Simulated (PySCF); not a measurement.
H$_{2}$BClGe (charge 0, multiplicity 1)

Computed with B3LYP-D3(BJ)/def2-TZVP (PySCF). In this run the bonds changed from the drawn structure [BH2][Ge][Cl].

```json
{
 "HOMO": "-6.43 eV",
 "dipole_moment": "2.01 D",
 "LUMO": "-3.30 eV",
 "HOMO–LUMO gap": "3.13 eV",
 "total_energy": "-2563.3414 Ha",
 "cost": "around 25 core-seconds (rough)"
}
```

```xyz
5

B     -0.5199     0.0029     0.0122
Ge     0.9401    -0.1962     1.4473
Cl     1.5467     0.0861    -0.7636
H     -0.9747     1.0802    -0.2147
H     -0.9922    -0.9730    -0.4811
```
Charge 0, spin multiplicity 1.
